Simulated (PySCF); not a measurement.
Ga(H)2(Me)(OH2) (CH7GaO), SMILES O.[GaH2][CH3] (of its parts, which are bonded in the computed structure), neutral, multiplicity 1.

Geometry: ωB97X-D3(BJ)/def2-SVP.

These are PySCF with PBE/def2-TZVPD values and carry that method's errors.

Isolated molecule, no solvent.

Computed frontier levels, gap, dipole moment and polarisability:
* **highest occupied level**: -6.13 eV
* **lowest empty level**: -1.62 eV
* **orbital gap**: 4.51 eV
* **dipole moment**: 0.714 e·Å
* **quadrupole, principal values (traceless, Buckingham form, about the centre of nuclear charge)**: -8.71, -3.77, 12.48 D·Å
* **mean static polarisability**: 58.8 bohr³ (8.71 Å³)
* **polarisability, principal values**: 53.1, 56.6, 66.6 bohr³
